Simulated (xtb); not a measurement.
The aim was a calculation of Cl3Hf (SMILES [Cl][Hf+]([Cl])[Cl]), charge +1, singlet, at a GFN2-xTB geometry (such geometries of metal compounds can be far from the true shape) (the multiplicity is a formal guess), atoms displaced at random by about 0.06 Å a coordinate with xtb with GFN2-xTB.

Here is a job for xtb.
```
$ xtb mol.xyz --gfn 2 --chrg 1 --uhf 0 --ohess --iterations 3 --json

# file mol.xyz
4

Hf     0.06037092     0.25805627     0.26888787
Cl     1.75778970    -0.75192424    -0.69769086
Cl    -0.99376729    -1.25363712     1.49943040
Cl    -1.23248984     0.69178611    -1.44924332
```

The log (banner, timings and long lists left out):

```
          :  Broyden damping             0.4000000          :
          :  net charge                          1          :
          :  unpaired electrons                  0          :
          ...................................................

 iter      E             dE          RMSdq      gap      omega  full diag
   1      1.7090827  0.170908E+01  0.525E+01    1.03       0.0  T
   2    -11.2938125 -0.130029E+02  0.328E+01   15.00       1.0  T
   3    -12.6777005 -0.138389E+01  0.243E+01   11.44       1.0  T

   *** convergence criteria cannot be satisfied within 3 iterations ***

         #    Occupation            Energy/Eh            Energy/eV
      -------------------------------------------------------------
         1        2.0000           -1.2895289             -35.0899
       ...           ...                  ...                  ...
         6        2.0000           -0.7385697             -20.0975
         7        2.0000           -0.7368409             -20.0505
         8        2.0000           -0.7342225             -19.9792
         9        2.0000           -0.7330280             -19.9467
        10        2.0000           -0.7321680             -19.9233
        11        2.0000           -0.7299342             -19.8625
ERROR STOP

Error termination. Backtrace:
        12        2.0000           -0.7281046             -19.8127 (HOMO)
        13                         -0.3078398              -8.3767 (LUMO)
        14                         -0.3071654              -8.3584
        15                         -0.3051678              -8.3040
        16                         -0.2927558              -7.9663
        17                         -0.2913736              -7.9287
       ...                                ...                  ...
        36                          0.8269468              22.5024
      -------------------------------------------------------------
                  HL-Gap            0.4202648 Eh           11.4360 eV
             Fermi-level           -0.5179722 Eh          -14.0947 eV

########################################################################
[ERROR] Program stopped due to fatal error
-3- Single point calculation terminated
-2- xtb_calculator_singlepoint: Electronic structure method terminated
-1- scf: Self consistent charge iterator did not converge
########################################################################

abnormal termination of xtb
```

**Question.** Why isn't this the intended calculation, and what should change?

**Answer.** --iterations 3 is too few SCF cycles. The run doesn't converge: `-1- scf: Self consistent charge iterator did not converge`. Mend: leave the default.
```diff
-$ xtb mol.xyz --gfn 2 --chrg 1 --uhf 0 --ohess --iterations 3 --json
+$ xtb mol.xyz --gfn 2 --chrg 1 --uhf 0 --ohess --json
```
The mended run converges, optimises the geometry (`--ohess`) and ends at -14.79961 Eh, the energy of the relaxed structure, not of the displaced one.
